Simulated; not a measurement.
Values are calculated unless marked as measured or tabulated.
Pt, configuration [Xe] 4f14 5d9 6s1. Code: a radial shooting solver on a logarithmic mesh with Libxc functionals. Model: Dirac Kohn-Sham, LDA (Slater exchange, Perdew-Wang correlation), spin-unpolarised, spherical densities, finite nucleus; open shells fill j = l - 1/2 first; Fermi nuclear charge, rms radius 5.427 fm.

X-ray form factor f0, the Fourier transform of the density (f0(0) = 78):

sin(theta)/lambda (1/angstrom),f0 (electrons)
0.05,76.911
0.1,74.059
0.15,70.279
0.2,66.234
0.25,62.273
0.3,58.539
0.4,51.896
0.5,46.305
0.6,41.573
0.8,33.911
1,27.918
1.25,22.357
1.5,18.655
2,14.596

Run time: the calculation behind this needed 0.37 s of wall time on one thread (processor not recorded).
